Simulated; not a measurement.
The mean radii <r> (bohr) of the occupied orbitals of an atom or ion are listed with their occupations. All-electron calculation, scalar-relativistic Kohn-Sham, r2SCAN, spin-polarised, spherical densities, finite nucleus; meta-GGA in the generalised Kohn-Sham scheme; Fermi nuclear charge, rms radius of each element as measured or else 0.836 A^(1/3) + 0.57 fm. Program: a radial shooting solver on a logarithmic mesh with Libxc functionals.

orbital  occ.      <r>
1s down     1  0.01433
1s up       1  0.01433
2s up       1  0.06019
2s down     1  0.06019
2p up       3  0.05561
2p down     3  0.05561
3s up       1   0.1548
3s down     1   0.1546
3p up       3   0.1581
3p down     3   0.1579
3d up       5   0.1437
3d down     5   0.1433
4s up       1   0.3264
4s down     1   0.3273
4p up       3   0.3453
4p down     3   0.3463
4d up       5   0.3507
4d down     5   0.3521
4f up       7   0.3325

Name the element and its charge. Open shells, if any, are filled with parallel spins first.

Answer. Z = 89, actinium, charge +36: Ac36+ in [Kr] 4d10 4f7. The 1s radius gives Z: for a bare nucleus <r> = (2 gamma + 1)/(2Z) with gamma = sqrt(1 - (Z/c)^2), 0.01416 bohr for Z = 89, and screening makes it slightly larger (0.01433 here). The occupations add up to 53, and the charge is Z minus that.

The run behind this took 0.16 s (wall time) on one thread (processor not recorded).
